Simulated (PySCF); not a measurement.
Several orderings of computed values.

Each SMILES stands for a single optimised conformer of the isolated species, non-relativistic unless stated. Electronic properties by PySCF.

The conformers computed, where there is a choice (atom-mapped SMILES and torsion angles):
- `[SiH3:1][O:2][c:3]1[cH:4][cH:5][cH:6][cH:7][c:8]1[SH:9]`: Si1–O2–C3–C4 0°, H–S9–C8–C7 180°
- `[CH3:1]/[CH:2]=[P:3]/[c:4]1[cH:5][cH:6][c:7]([CH3:8])[cH:9][cH:10]1`: C2–P3–C4–C5 46°
- `[CH3:1][c:2]1[cH:3][cH:4][p:5][c:6]([CH:7]2[CH2:8][CH2:9]2)[cH:10]1`: P5–C6–C7–C8 35°
- `[CH3:1][c:2]1[cH:3][c:4]([CH:5]2[CH2:6][CH2:7]2)[cH:8][cH:9][p:10]1`: C3–C4–C5–C6 -144°
- `[CH2:1]=[CH:2][SiH2:3][N:4]([SiH3:5])[SiH2:6][C:7]#[N:8]`: C1–C2–Si3–N4 -1°, C2–Si3–N4–Si5 100°, Si3–N4–Si6–C7 13°
- `[CH3:1][C:2](=[O:3])[CH2:4][SiH2:5][O:6]/[CH:7]=[CH:8]/[F:9]`: C1–C2–C4–Si5 -100°, C2–C4–Si5–O6 173°, C4–Si5–O6–C7 -179°, Si5–O6–C7–C8 0°

(1) Rank by dipole moment, highest first (PBE0/pcSseg-1 at GFN2-xTB geometries).
A. `c1cc(C2CC2)cc(C)p1`
B. `Cc1ccpc(C2CC2)c1`
C. `C/C=P/c1ccc(C)cc1`
D. `[SiH3]Oc1ccccc1S`
E. `C=C[SiH2]N([SiH3])[SiH2]C#N`

(2) Give the two extremes of that set in atomic units.

(3) Rank by smallest rotational constant, highest first (GFN2-xTB).
A. `[O-]/C=C/F`
B. `C=C[SiH2]N([SiH3])[SiH2]C#N`
C. `[SiH3]Oc1ccccc1S`
D. `C/C=P/c1ccc(C)cc1`

(4) Rank by HOMO–LUMO gap, lowest first (PBE0/pcSseg-1 at GFN2-xTB geometries).
A. `[SiH3]Oc1ccccc1S`
B. `CC(=O)C[SiH2]O/C=C/F`
C. `C/C=P/C1=CC=C(C)C=C1`
D. `Cc1cc(C2CC2)ccp1`

(5) Give the two extremes of that set in kcal/mol.

(6) Rank by HOMO energy, lowest first (PBE0/pcSseg-1 at GFN2-xTB geometries).
A. `CC(=O)C[SiH2]O/C=C/F`
B. `c1c(ccc(c1)C)/P=C/C`
C. `[SiH3]OC1=CC=CC=C1S`
D. `C=C[SiH2]N([SiH3])[SiH2]C#N`

(7) Give the two extremes of that set in hartree.

Results:

(1) E (3.19 D), A (2.39 D), D (2.22 D), B (1.92 D), C (1.66 D).

(2) `C/C=P/c1ccc(C)cc1`: 0.65 au; `C=C[SiH2]N([SiH3])[SiH2]C#N`: 1.25 au.

(3) A (3.914 GHz), B (0.737 GHz), C (0.613 GHz), D (0.491 GHz).

(4) C (5.07 eV), D (5.29 eV), A (5.84 eV), B (6.45 eV).

(5) `C/C=P/c1ccc(C)cc1`: 117 kcal/mol; `CC(=O)C[SiH2]O/C=C/F`: 149 kcal/mol.

(6) D (-7.89 eV), A (-7.01 eV), B (-6.51 eV), C (-6.17 eV).

(7) `C=C[SiH2]N([SiH3])[SiH2]C#N`: -0.290 Eh; `[SiH3]Oc1ccccc1S`: -0.227 Eh.

Time and hardware: 7 timed runs behind this (PBE0/pcSseg-1 NMR shielding; inputs of 6 to 21 atoms) took 3.7 s to 2.2 min of wall time each (median 66 s), on one thread of various Arm Neoverse and Intel Xeon processors (where recorded). Some hosts were shared with other jobs.
